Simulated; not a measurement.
`N=CC[SiH2][SiH3]` + `[SiH3][NH][AlH][Cl]` → `[SiH3][N]([SiH3])[AlH][Cl]` + `N=CC[SiH3]`  (cleavage of the Si–Si bond)

Program: an electronic-structure code. Geometries: PBE0-D4/def2-TZVP. ΔE: electronic, gas phase. CCSD(T)/CBS adds triple-zeta CCSD(T) − MP2 to the extrapolated MP2 energy (def2 sets, frozen cores). DFT in def2-TZVPP. B3LYP here is the variant with VWN-RPA as its local correlation; programs differ in this. Each species was taken in one conformer, which may not be the lowest.

```json
{"level": "PBE0-D4", "ΔE (kJ/mol)": "-40.6", "difference from CCSD(T)/CBS": "14.0"}
{"level": "B3LYP-D4", "ΔE (kJ/mol)": "-50.7", "difference from CCSD(T)/CBS": "3.9"}
{"level": "PBE", "ΔE (kJ/mol)": "-31.8", "difference from CCSD(T)/CBS": "22.8"}
{"level": "r2SCAN", "ΔE (kJ/mol)": "-46.6", "difference from CCSD(T)/CBS": "8.0"}
{"level": "PBE0", "ΔE (kJ/mol)": "-38.5", "difference from CCSD(T)/CBS": "16.1"}
{"level": "B3LYP", "ΔE (kJ/mol)": "-46.1", "difference from CCSD(T)/CBS": "8.5"}
{"level": "SCS-MP2/def2-TZVPP", "ΔE (kJ/mol)": "-63.6", "difference from CCSD(T)/CBS": "-9.0"}
{"level": "CCSD(T)/def2-TZVPP", "ΔE (kJ/mol)": "-54.4", "difference from CCSD(T)/CBS": "0.2"}
{"level": "HF/CBS(def2)", "ΔE (kJ/mol)": "-65.3", "difference from CCSD(T)/CBS": "-10.7"}
{"level": "CCSD/CBS(def2)", "ΔE (kJ/mol)": "-55.3", "difference from CCSD(T)/CBS": "-0.7"}
{"level": "CCSD(T)/CBS", "ΔE (kJ/mol)": "-54.6", "difference from CCSD(T)/CBS": "0"}
```

Largest T1 diagnostic among the species: 0.013.

The D4 term adds −4.6 kJ/mol with B3LYP and −2.1 kJ/mol with PBE0; it sums over pairs of atoms, weighted by their polarisabilities, and B3LYP, whose exchange is more repulsive, gets the larger term. From PBE to PBE0 (25 % exact exchange), in def2-TZVPP and without D4, ΔE moves by −6.7 kJ/mol.

CCSD(T)/CBS has its own doubt, a few kJ/mol and more with outer-core shells, so smaller differences from it don't rank the levels.

Wall times of runs on species here (9 to 14 atoms): PBE0-D4/def2-TZVPP single point (4 runs), 3.1 to 9.5 s each on 2 to 4 threads, plus one NVIDIA H100 GPU for one of the runs; CCSD(T)/def2-TZVPP single point (4 runs), 13 s to 14 min each on 2 to 4 threads, plus one NVIDIA H100 GPU for one of the runs. They ran on various AMD EPYC and Arm Neoverse processors. The hosts and some GPUs were shared, and the program was a development build.
